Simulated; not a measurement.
The numbers below are computed, except where a source is named.
Es88+, configuration [Ne] 3s1.

Level of theory: Dirac Kohn-Sham, relativistic LDA (MacDonald-Vosko exchange, VWN5 correlation), spin-unpolarised, spherical densities, finite nucleus; Fermi nuclear charge, rms radius 5.85 fm (estimated from 0.836 A^(1/3) + 0.57 fm) (a radial shooting solver on a logarithmic mesh with Libxc functionals).

Energy parts (Ry):
| part | energy |
|---|---|
| total | -44179.3580 |
| kinetic | 60350.0328 |
| electron-nucleus | -106889.5558 |
| Hartree | 2616.7238 |
| exchange-correlation | -256.5588 |

Orbitals (lengths in bohr, moments of r in powers of bohr; <r^-3> diverges for s and p1/2; r(max) is where P^2 peaks; r(90%) holds 90 % of the orbital's charge):
| orbital | occ. | eigenvalue (Ry) | <r> | <r^-3> | r(max) | r(90%) |
|---|---|---|---|---|---|---|
| 1s1/2 | 2 | -10808.86 | 0.01226 | - | 0.007112 | 0.0229 |
| 2s1/2 | 2 | -2607.917 | 0.04994 | - | 0.04320 | 0.0794 |
| 2p1/2 | 2 | -2557.721 | 0.03991 | - | 0.03005 | 0.0681 |
| 2p3/2 | 4 | -2144.371 | 0.05068 | 47440 | 0.03970 | 0.0822 |
| 3s1/2 | 1 | -1070.131 | 0.1225 | - | 0.1173 | 0.180 |

The highest occupied level is 3s1/2 at -14559.9 eV. For comparison, the ionisation energy in NIST's Atomic Spectra Database is 14700 eV (theoretical). In exact Kohn-Sham theory the highest level is minus the ionisation energy, but local and semilocal functionals leave it too shallow, through self-interaction and a potential that decays too fast; potentials with the right tail come closer. The density falls to 0.001 e/bohr^3 at r = 0.36 bohr.

Beside tabulated values, note that spin-unpolarised runs miss the spin-polarisation part of the exchange energy of open shells.

Run time: the run behind this needed 0.04 s (wall time) on one thread (processor not recorded).
